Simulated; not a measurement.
Isolated molecules relaxed with PBE0-D4/def2-TZVP; ΔE leaves out vibrations. CBS: MP2 limit from def2 TZ/QZ plus the TZ coupled-cluster correction, frozen cores. Functionals use def2-TZVPP. B3LYP here is the variant with VWN-RPA as its local correlation; programs differ in this. For Se outer-core shells are correlated without core-valence functions, which leaves a few kJ/mol of doubt a bond. Scalar relativity is left out up to krypton. One conformer a species, not always the lowest.

Reaction (formal exchange of groups at a Zn–C bond): `[F][Zn][CH2][SeH]` + `CSSC` → `C[S][Zn][F]` + `CSC[SeH]`

| level | ΔE (kJ/mol) | difference from CCSD(T)/CBS |
| --- | --- | --- |
| PBE-D4 | -51.0 | 11.5 |
| PBE0-D4 | -57.2 | 5.3 |
| B2PLYP | -56.7 | 5.8 |
| r2SCAN | -56.3 | 6.2 |
| B3LYP | -54.7 | 7.8 |
| HF/def2-TZVPP | -74.3 | -11.8 |
| MP2/def2-TZVPP | -58.5 | 4.0 |
| SCS-MP2/def2-TZVPP | -59.5 | 3.0 |
| CCSD/def2-TZVPP | -61.4 | 1.1 |
| CCSD(T)/def2-TZVPP | -59.2 | 3.3 |
| HF/def2-QZVPP | -75.8 | -13.3 |
| MP2/def2-QZVPP | -60.9 | 1.6 |
| SCS-MP2/def2-QZVPP | -62.1 | 0.4 |
| HF/CBS(def2) | -76.0 | -13.5 |
| MP2/CBS(def2) | -61.8 | 0.7 |
| CCSD/CBS(def2) | -64.6 | -2.1 |
| CCSD(T)/CBS | -62.5 | 0 |

Largest T1 diagnostic among the species: 0.015.

In def2-TZVPP, CCSD(T) changes the Hartree–Fock value by +15.1 kJ/mol (the triples alone add +2.1 kJ/mol) and MP2 changes it by +15.8 kJ/mol. From PBE to PBE0 (25 % exact exchange), in def2-TZVPP and without D4, ΔE moves by −6.3 kJ/mol.

CCSD(T)/CBS has its own doubt, a few kJ/mol and more with outer-core shells, so smaller differences from it don't rank the levels.

Wall-clock times of runs on species here (7 to 10 atoms): PBE-D4/def2-TZVPP single point (4 runs), 1.8 to 8 s each; PBE0-D4/def2-TZVP relaxation (4 runs), 30 to 50 s each; MP2/def2-QZVPP single point (2 runs), 24 to 77 s each; CCSD(T)/def2-TZVPP single point (2 runs), 2.6 to 4.4 min each. They ran on 2 to 4 threads of Arm Neoverse V1 or Arm Neoverse V2 (where recorded). Some hosts were shared, so the times are rough. The program was a development build.
